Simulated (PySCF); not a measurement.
C5H6F3PSe.
Structure used (PBE0-D3(BJ)/def2-SVP), in Å, numbered top down from 1:
```xyz
16
C5H6F3PSe angstrom
C     -2.7214   -0.0975   -0.4777
C     -1.9291    0.4291    0.4574
P     -0.3276   -0.2369    0.9380
Se     0.0086   -0.5815    2.9590
C      0.4125   -1.1179   -0.4558
C      0.8664    0.3370   -0.3236
C      2.3032    0.6413   -0.0261
F      2.8265   -0.2123    0.8522
F      3.0416    0.5656   -1.1426
F      2.4390    1.8753    0.4568
H     -2.4307   -0.9758   -1.0618
H     -3.7044    0.3336   -0.6889
H     -2.2491    1.2839    1.0633
H      1.1486   -1.8643   -0.1383
H     -0.1606   -1.4051   -1.3426
H      0.4501    1.0433   -1.0499
```

Mayer bond orders were computed from the PBE0/pcSseg-1 density (PySCF). The structure is a single PBE0-D3(BJ)/def2-SVP conformer in the gas phase; no vibrational or solvent corrections. The calculation is non-relativistic, for selenium too.

Question: The orders 0.79, 0.87, 0.95, 1.01, 1.61, 1.94 belong to the bonds C1–C2, C2–P3, P3–Se4, C5–C6, C6–P3, C7–F8, in another order. Match them.

Answer: C6–P3 0.79; C5–C6 0.87; C2–P3 0.95; C7–F8 1.01; P3–Se4 1.61; C1–C2 1.94.

Question: Set the orders of all bonds between heavy atoms beside their lengths and the difference of the IAO charges at their ends.

Answer: 
| bond | Mayer order | length (Å) | q(first) − q(second) (e) |
| --- | --- | --- | --- |
| C1–C2 | 1.935 | 1.334 | +0.111 |
| P3–Se4 | 1.615 | 2.078 | +1.405 |
| C7–F10 | 1.016 | 1.332 | +1.090 |
| C7–F8 | 1.015 | 1.332 | +1.088 |
| C7–F9 | 0.996 | 1.341 | +1.100 |
| C6–C7 | 0.980 | 1.498 | -1.197 |
| C2–P3 | 0.948 | 1.800 | -1.316 |
| P3–C5 | 0.895 | 1.807 | +1.426 |
| C5–C6 | 0.866 | 1.530 | -0.099 |
| C6–P3 | 0.788 | 1.829 | -1.327 |

For a closed shell the Mayer order of atoms A and B is Σ (PS)μν (PS)νμ over the basis functions μ on A and ν on B, with P the density and S the overlap matrix.

The run behind these numbers computed NMR shieldings as well. Hardware: one thread of an Arm Neoverse V2 (shared host). Cost: 52 s of wall time, 1.2 GiB resident at most.
